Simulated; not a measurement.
Values are calculated unless marked as measured or tabulated.
Task: Isoelectronic series with 56 electrons, each ion in its NIST ground configuration. Code: a radial shooting solver on a logarithmic mesh with Libxc functionals. Model: Dirac Kohn-Sham, LDA (Slater exchange, Perdew-Wang correlation), spin-unpolarised, spherical densities, point nucleus; open shells are shared between the two j in proportion to 2j + 1. Total energies (hartree) and mean radii <r> (bohr) (* marks an orbital that is empty in some or all of the ions):

| ion | configuration | E (hartree) | 5p3/2* | 5p1/2* | 5s1/2* | 4d5/2 |
|---|---|---|---|---|---|---|
| Ba | [Xe] 6s2 | -8133.0669 | 1.951 | 1.862 | 1.636 | 0.8054 |
| Pr3+ | [Xe] 4f2 | -9234.4598 | 1.702 | 1.627 | 1.466 | 0.7275 |
| Tb9+ | [Kr] 4d10 4f6 5s2 5p2 | -11688.2285 | 1.309 | 1.254 | 1.178 | 0.6151 |
| Er12+ | [Kr] 4d10 4f8 5s2 | -13046.7966 | 1.181 | 1.130 | 1.072 | 0.5718 |
| Lu15+ | [Kr] 4d10 4f10 | -14493.9958 | 1.074 | 1.026 | 0.9815 | 0.5340 |
| W18+ | [Kr] 4d10 4f10 | -16034.6335 | 0.9743 | 0.9282 | 0.8947 | 0.4953 |
| Ir21+ | [Kr] 4d10 4f10 | -17669.5663 | 0.8926 | 0.8477 | 0.8219 | 0.4616 |
| Hg24+ | [Kr] 4d10 4f10 | -19401.9013 | 0.8242 | 0.7800 | 0.7598 | 0.4321 |
| Bi27+ | [Kr] 4d10 4f10 | -21235.1962 | 0.7659 | 0.7220 | 0.7060 | 0.4061 |
| Rn30+ | [Kr] 4d10 4f10 | -23173.5265 | 0.7156 | 0.6717 | 0.6590 | 0.3831 |
| Ac33+ | [Kr] 4d10 4f10 | -25221.5788 | 0.6716 | 0.6274 | 0.6173 | 0.3625 |
| U36+ | [Kr] 4d10 4f10 | -27384.7729 | 0.6328 | 0.5881 | 0.5801 | 0.3440 |
| Am39+ | [Kr] 4d10 4f10 | -29669.4241 | 0.5982 | 0.5528 | 0.5465 | 0.3273 |
| Cf42+ | [Kr] 4d10 4f10 | -32082.9588 | 0.5672 | 0.5210 | 0.5160 | 0.3121 |

Estimate the row of Sm6+ ([Kr] 4d10 4f4 5s2 5p4).

Result: E (hartree) -10418.3561; 5p3/2* 1.473; 5p1/2* 1.412; 5s1/2* 1.306; 4d5/2 0.6660.

Cost: 15 timed runs behind this took 0.12 to 0.17 s of wall time each (median 0.13 s), on one thread (processor not recorded).
